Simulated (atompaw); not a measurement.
Gd (Z = 64) PAW (atompaw): all-electron and pseudo phase curves

```json
{"Element": "gadolinium (Gd)", "Generator": "atompaw 4.2.0.5", "Type": "PAW", "Functional": "PBE", "Relativity": "scalar-relativistic", "Frozen core": "[Kr]", "Valence charge": "28", "Reference configuration": "4d10 4f7 5s2 5p6 5d1 6s2 6p0", "Partial waves": "5s (bound): rc 2.15 bohr; 6s (bound): rc 2.45 bohr; 5p (bound): rc 2.45 bohr; 6p (bound, empty): rc 2.25 bohr; 4d (bound): rc 1.10 bohr; 5d (bound): rc 1.10 bohr; 4f (bound): rc 1.50 bohr; 4f channel at 0.05 Ry: rc 1.50 bohr", "Local potential": "vpsmatchnc scheme with l = 4 at 0.5 Ry, radius 2.00 bohr", "Core correction": "smooth core density matched at 1.25 bohr", "Augmentation charge": "sinc compensation charge, radius 2.05 bohr; PAW radius 2.45 bohr; waves and projectors: custom polynom2 7 10 vanderbiltortho"}
```

The phase is arctan(r·u′/u) with u = r·R(r), unwrapped; energies in Ry, scanned from -13 to 5 Ry. A pole is an energy at which the radial function vanishes at the test radius. The pseudo phase is shifted by a multiple of π to meet the all-electron one at the reference energy, and phase errors are pseudo minus all-electron; the curves can meet again beyond the range given. Levels narrower than the energy grid can be missing from the lists of poles. Where the grid stepped over a known ghost or core level, its pole and its step of π were put in at the level’s energy.

Problem. For each channel, where are the poles, and over which energies does the pseudopotential scatter like the atom?

Solution.

```
channel  radius (bohr)  reference energy (Ry)  poles, all-electron  poles, pseudo  unbroken range about the reference energy with phases within 0.05 rad  phase error 1 Ry above the reference energy (rad)
      s           2.45                  -0.30                -3.45   -3.45, -1.15                                                            -1.0 to 0.5                                             +0.093
      p           2.45                  -0.10                -1.53   -1.88, -1.52                                                            -1.9 to 1.7                                             +0.004
      d           2.45                  -0.19         -10.86, 1.30   -10.86, 1.30                                                        the whole range                                             +0.000
      f           2.45                  -0.64          -0.57, 4.86          -0.57                                                        the whole range                                             +0.000
```

A Bessel basis up to 400 Ry misses an occupied level by 0.10 Ry, so cutoffs were not judged. Note: ghost states, extra bound levels that the all-electron valence spectrum of the same l lacks: p at -25.6 eV, s at -16.0 eV (other channels not judged).

Phases in the d channel:

| E (Ry) | all-electron | pseudo |
| --- | --- | --- |
| -13.00 | 1.456 | 1.456 |
| -12.04 | 1.451 | 1.451 |
| -11.08 | 1.446 | 1.446 |
| -10.12 | -1.702 | -1.702 |
| -9.16 | -1.709 | -1.709 |
| -8.20 | -1.717 | -1.717 |
| -7.24 | -1.727 | -1.727 |
| -6.28 | -1.740 | -1.740 |
| -5.32 | -1.756 | -1.756 |
| -4.36 | -1.779 | -1.779 |
| -3.40 | -1.812 | -1.812 |
| -2.44 | -1.870 | -1.870 |
| -1.48 | -2.005 | -2.005 |
| -0.52 | -2.721 | -2.721 |
| 0.44 | -4.458 | -4.458 |
| 1.40 | -4.729 | -4.728 |
| 2.36 | -4.851 | -4.851 |
| 3.32 | -4.988 | -4.986 |
| 4.28 | -5.328 | -5.316 |

Cost: the atompaw run behind this took 9.6 s (wall time) on one thread (processor not recorded).
